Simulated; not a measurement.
All-electron atom: the zinc ion Zn23+ in [He] 2s2 2p2.5 3s0.5 (fractional occupations, a model configuration). Method: Dirac Kohn-Sham, exchange-only PBE, spin-unpolarised, spherical densities, point nucleus; open shells fill j = l - 1/2 first; computed with a radial shooting solver on a logarithmic mesh with Libxc functionals.

Normalised radial functions P(r) = r R(r) (large component), r in bohr:

```
   r/bohr * 2s1/2, o 2p3/2 (the largest magnitude, 2.29, reaches the edge; | marks zero, & curves that meet)
 0.005566                             o     *
 0.006908                             o      *
 0.008642                             |o       *
  0.01073                             |o        *
  0.01331                             |o         *
  0.01665                             | o          *
  0.02067                             |  o         *
  0.02565                             |    o        *
  0.03209                             |      o     *
  0.03983                             |        o *
  0.04943                             |       *   o
  0.06135                             |  *            o
  0.07676                         *   |                  o
  0.09526                 *           |                      o
   0.1182          *                  |                         o
   0.1479    *                        |                          o
   0.1836  *                          |                        o
   0.2278    *                        |                     o
    0.285          *                  |               o
   0.3538                 *           |         o
   0.4391                       *     |    o
   0.5449                           * | o
   0.6817                            *|o
   0.8461                             &
     1.05                             &
    1.314                             &
     1.63                             &
```

2s1/2: eigenvalue -2301.3 eV, 1 radial node at r = 0.0670 bohr, <r> = 0.213 bohr, 90 % of the charge inside 0.327 bohr. 2p3/2: eigenvalue -2177.3 eV, 0 radial nodes, <r> = 0.185 bohr, 90 % of the charge inside 0.298 bohr.

The run behind this took 0.04 s of wall time on one thread of Intel Xeon Platinum 8488C. The host was shared, so the time is rough.
